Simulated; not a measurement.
**Molecular dynamics of ClH5Sn**

input.yaml

```yaml
crystal:
  periodic: [false, false, false]
  atoms:
    - { symbol: Sn, position_ang: [-0.206897, 0.0, -0.176334] }
    - { symbol: Cl, position_ang: [-0.144654, -1.0e-06, 2.723157] }
    - { symbol: H, position_ang: [1.503514, 1.0e-06, 0.087771] }
    - { symbol: H, position_ang: [-0.68448, 1.469899, -0.959933] }
    - { symbol: H, position_ang: [-0.68448, -1.4699, -0.959931] }
    - { symbol: H, position_ang: [-1.918996, 1.0e-06, 0.871731] }
    - { symbol: H, position_ang: [-1.419806, 0.0, 1.731338] }
basis:
  gaussian: { orbitals: def2-SVP }
hamiltonian:
  xc: blyp
  dispersion: d4
md:
  timestep: 0.5
  n_steps: 200
  ensemble: nve
  temperature: 100.0
  initial_velocities: maxwell_boltzmann
  seed: 2310
```

Run as:

```bash
$ dft run input.yaml --threads 1 --pin off --max-ram 2048MiB --backend cpu --events-out ev --progress --plain --runs-dir out
```

It starts at the highest image of a converged band. Of that band: A vibrational analysis at the climbing image gives 2 clearly imaginary modes (1015i, 100i cm⁻¹): a point of higher order, so a lower path passes nearby.

Output, in part (step lines, the closing report, with atoms numbered from 0):

```
md step     0: t =     0.00 fs  T =   100.0 K  F+E_penalty+E_count = -18427.47199247 eV  E_kin = 0.064630 eV  conserved = -18427.40736247 eV  (25 SCF iters)
md step     1: t =     0.50 fs  T =    98.2 K  F+E_penalty+E_count = -18427.47082310 eV  E_kin = 0.063474 eV  conserved = -18427.40734886 eV  (26 SCF iters)
md step     2: t =     1.00 fs  T =    93.1 K  F+E_penalty+E_count = -18427.46746964 eV  E_kin = 0.060148 eV  conserved = -18427.40732201 eV  (27 SCF iters)
md step     3: t =     1.50 fs  T =    85.2 K  F+E_penalty+E_count = -18427.46233543 eV  E_kin = 0.055049 eV  conserved = -18427.40728602 eV  (27 SCF iters)
md step     4: t =     2.00 fs  T =    75.4 K  F+E_penalty+E_count = -18427.45597429 eV  E_kin = 0.048729 eV  conserved = -18427.40724507 eV  (26 SCF iters)
md step     5: t =     2.50 fs  T =    64.7 K  F+E_penalty+E_count = -18427.44902345 eV  E_kin = 0.041820 eV  conserved = -18427.40720319 eV  (27 SCF iters)
md step     6: t =     3.00 fs  T =    54.1 K  F+E_penalty+E_count = -18427.44213794 eV  E_kin = 0.034974 eV  conserved = -18427.40716443 eV  (27 SCF iters)
md step     7: t =     3.50 fs  T =    44.6 K  F+E_penalty+E_count = -18427.43593000 eV  E_kin = 0.028798 eV  conserved = -18427.40713163 eV  (27 SCF iters)
[... lines left out ...]
Total energy: -18428.33506648 eV, -677.2288225189 hartree
Atom 0 at    -0.219346    -0.003786    -0.509275 Å, force     1.633625     0.327188    -1.357959 eV/Å
Atom 1 at    -0.192024     0.007428     3.782566 Å, force     0.835122     0.024567     1.342200 eV/Å
Atom 2 at     1.173520    -0.042088     0.522137 Å, force    -0.013321    -0.031452    -0.057068 eV/Å
Atom 3 at    -0.178663     1.505624    -1.426834 Å, force    -0.047461    -0.280459     0.250381 eV/Å
Atom 4 at    -0.058668    -1.258409    -1.737325 Å, force    -0.167433     0.159618     0.377218 eV/Å
Atom 5 at    -1.545045    -0.050332     0.426324 Å, force    -1.393453    -0.175040     0.820158 eV/Å
Atom 6 at     0.536614     0.029828     4.938403 Å, force    -0.847079    -0.024422    -1.374929 eV/Å
Dipole moment:     0.079351    -0.034925     0.324007 e Å
```

The steps, from the saved trajectory:

| time (fs) | T (K) | potential energy less start (eV) | conserved less start (meV/atom) |
| --- | --- | --- | --- |
| 0 | 100 | 0.000 | 0.00 |
| 3 | 54 | 0.030 | 0.03 |
| 6 | 33 | 0.044 | 0.04 |
| 9 | 74 | 0.017 | 0.01 |
| 12 | 58 | 0.027 | 0.03 |
| 15 | 88 | 0.008 | 0.05 |
| 18 | 262 | -0.104 | 0.00 |
| 21 | 345 | -0.159 | -0.05 |
| 24 | 384 | -0.184 | 0.02 |
| 27 | 547 | -0.289 | -0.03 |
| 30 | 660 | -0.362 | 0.02 |
| 33 | 861 | -0.493 | -0.11 |
| 36 | 773 | -0.434 | 0.10 |
| 39 | 946 | -0.547 | -0.09 |
| 42 | 917 | -0.528 | 0.02 |
| 45 | 996 | -0.579 | -0.08 |
| 48 | 1036 | -0.605 | 0.05 |
| 51 | 1185 | -0.702 | -0.09 |
| 54 | 1089 | -0.638 | 0.07 |
| 57 | 1345 | -0.805 | -0.11 |
| 60 | 1375 | -0.824 | 0.03 |
| 63 | 1398 | -0.840 | -0.05 |
| 66 | 1383 | -0.829 | 0.02 |
| 69 | 1538 | -0.930 | -0.13 |
| 72 | 1398 | -0.838 | 0.10 |
| 75 | 1520 | -0.919 | -0.07 |
| 78 | 1480 | -0.892 | 0.02 |
| 81 | 1561 | -0.945 | -0.09 |
| 84 | 1536 | -0.928 | 0.05 |
| 87 | 1602 | -0.971 | -0.10 |
| 90 | 1383 | -0.829 | 0.08 |
| 93 | 1536 | -0.929 | -0.11 |
| 96 | 1504 | -0.907 | 0.04 |
| 99 | 1502 | -0.907 | -0.05 |

All steps were run. The conserved energy stayed within 0.17 meV per atom of its start (net change 0.043 meV per atom), so the integration is sound. The kinetic energy rose, since the run started high on the potential surface and went downhill. It ends in pieces (ClH + H4Sn), so much of that is their flight and rotation, not heat. A run of 0.1 ps of so small a system gives no equilibrium averages. The orbitals stay closed-shell, which can raise the energy where a bond breaks towards radicals; this wasn't checked here.

Between its relaxed ends the band would form Sn1–H6, Cl2–H7 and break Sn1–Cl2, H6–H7. These pairs go: Sn1–H6 2.01 → 1.62 Å, Cl2–H7 1.62 → 1.37 Å, Sn1–Cl2 2.90 → 4.29 Å, H6–H7 0.99 → 4.97 Å. In the last frame they stand as after the step (other bonds may differ from the relaxed reactants and products). It ends as ClH + H4Sn. Pairs count as bonded within 1.25 times the sum of covalent radii (0.12 Å more for H–H).

Last frame:

```xyz
7
Properties=species:S:1:pos:R:3
Sn -0.219 -0.004 -0.509
Cl -0.192 0.007 3.783
H 1.173 -0.042 0.522
H -0.179 1.506 -1.427
H -0.059 -1.258 -1.737
H -1.545 -0.050 0.426
H 0.537 0.030 4.938
```

The run took 100 s on 1 thread of AMD EPYC 9R45 96-Core Processor (Zen 5), on a shared host, peak memory 0.14 GiB.
